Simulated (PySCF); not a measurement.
## Core-level binding energies of [Cu(C2H2)2]+

Compound: [Cu(C2H2)2]+, C4H4Cu (charge +1 and singlet state).
Z-matrix (Å and degrees, PBE0-D3(BJ)/def2-SVP geometry), rows numbered from 1:
```
Cu
C   1  2.0782
C   2  1.2280  1   73.02
H   2  1.0847  1  116.76  3   179.96
H   3  1.0847  1  117.04  2   179.94
C   1  2.0804  2  155.71  3  -134.11
C   6  1.2281  1   72.78  2  -133.63
H   6  1.0847  1  117.01  7  -179.70
H   7  1.0847  1  116.88  6  -179.73
```

Level of theory: delta-SCF UKS SCAN, pcX-2 on the ionised atom (unc-x2c-TZVPall on a metal), pcseg-1 elsewhere, spin-free X2C (PySCF 2.14.0). Binding energies are ΔSCF values: E(core-ionised, relaxed orbitals) − E(ground state) at a fixed geometry, referred to the vacuum level.

Problem. What binding energy does each computed site have?

Solution. 
| atom(s) | environment | level | binding energy (eV) | 2p1/2 (eV) | count |
| --- | --- | --- | --- | --- | --- |
| Cu1 | copper bonded to 4 C | Cu 2p3/2 | 944.73 | 965.39 | 1 |
| C2/C3/C6/C7 | carbon bonded to C, Cu and H | C 1s | 296.88 | – | 4 |

Problem. What is the longest wavelength that can ionise C 1s of C2/C3/C6/C7 vertically?

Solution. λ = hc/E = 12398.42 eV Å / 296.88 eV = 41.762 Å.

The first atom of each set that the bonding makes equivalent was ionised and stands for the set. For 2p shells one spin-free hole was relaxed; a mean-field spin–orbit operator and the ground-state splitting of the three 2p orbitals were then diagonalised within the shell. The shell's mean is (2 × 2p3/2 + 2p1/2)/3, and the degeneracies 2j + 1 give areas of 2:1. 2p1/2 minus 2p3/2 (ligand field included): Cu 20.66 eV. Satellites of the metal's 2p lines aren't described. The species carries charge +1, so core ionisation leaves charge +2. Geometry: PBE0-D3(BJ)/def2-SVP; no solvent, vibrations or thermal averaging. Metal 2p energies of this one-determinant scheme are less reliable than its 1s energies.

Time: 17 s of wall time; peak memory 0.53 GiB. Hardware: one thread of an Arm Neoverse V1, shared host with 32 logical CPUs at a one-minute load of 29.
